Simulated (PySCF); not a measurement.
All of these have the formula C8H9F3. Method: TDDFT CAM-B3LYP/def2-SVPD, vertical, gas phase, core orbitals frozen in the response (PySCF). Geometries: PBE0-D3(BJ)/def2-SVP; one conformer of each isolated species. Triplets are in the Tamm–Dancoff approximation.

A. `C=C[C@@H]1CC(=C)[C@H]1C(F)(F)F`
B. `C=C(C(F)(F)F)C(/C=C\C)=C`
C. `FC(F)=C(F)[C@@H]1C[C@@H]2CC[C@@H]21`
D. `C=C[C@@H]1CC(=C)[C@@H]1C(F)(F)F`

Lowest singlet levels (six at most, fewer where fewer were computed) with oscillator strengths:

1. 5.06 eV (f 0.208); 5.79 eV (f 0.180); 6.09 eV (f 0.155); 6.58 eV (f 0.014); 6.94 eV (f 0.030); 7.18 eV (f 0.103); T1 3.06 eV
2. 6.93 eV (f 0.525); 7.20 eV (f 0.008); 7.33 eV (f 0.317); 7.37 eV (f 0.066); 7.50 eV (f 0.064); 7.61 eV (f 0.006); T1 4.22 eV
3. 6.86 eV (f 0.436); 7.08 eV (f 0.037); 7.33 eV (f 0.444); 7.40 eV (f 0.006); 7.55 eV (f 0.081); 7.57 eV (f 0.005); T1 4.19 eV
4. 6.44 eV (f 0.013); 7.05 eV (f 0.038); 7.31 eV (f 0.368); 7.50 eV (f 0.070); 7.67 eV (f 0.005); 7.92 eV (f 0.006); T1 4.34 eV

Question: Which spectrum belongs to which structure?

Answer: 1 = B, 2 = A, 3 = D, 4 = C.
- A: S1 at 6.93 eV, HOMO→LUMO (92%); Löwdin shares by element: HOMO carbon 82% or more (atoms not listed hold the other 18%); LUMO carbon 54% or more, hydrogen 7% or more (atoms not listed hold the other 39%); HOMO -8.96 and LUMO 0.76 eV.
- B: S1 at 5.06 eV, HOMO→LUMO (93%); Löwdin shares by element: HOMO carbon 72% or more (atoms not listed hold the other 28%); LUMO carbon 70% or more (atoms not listed hold the other 30%); HOMO -8.05 and LUMO -0.37 eV.
- C: S1 at 6.44 eV, HOMO→LUMO (78%), HOMO→LUMO+2 (11%); Löwdin shares by element: HOMO carbon 51% or more, fluorine 20% or more (atoms not listed hold the other 29%); LUMO carbon 23% or more, hydrogen 15% or more, fluorine 8% or more (atoms not listed hold the other 54%); HOMO -8.44 and LUMO 1.07 eV.
- D: S1 at 6.86 eV, HOMO→LUMO (52%), HOMO-1→LUMO (40%); Löwdin shares by element: HOMO (one of a set within 0.03 eV) carbon 69% or more (atoms not listed hold the other 31%); LUMO carbon 53% or more, hydrogen 6% or more (atoms not listed hold the other 41%); HOMO -8.98 and LUMO 0.69 eV.
A and D have S1 within 0.08 eV of each other; their strongest listed levels stand at 6.93 eV (f 0.525) and 7.33 eV (f 0.444).

Time and hardware: 4 timed runs behind this (TDDFT CAM-B3LYP/def2-SVPD; inputs of 20 atoms) needed 39 s to 3.3 min of wall time each, on 2 threads of AMD EPYC 9R45 or Intel Xeon Platinum 8259CL. The hosts were shared with other jobs.
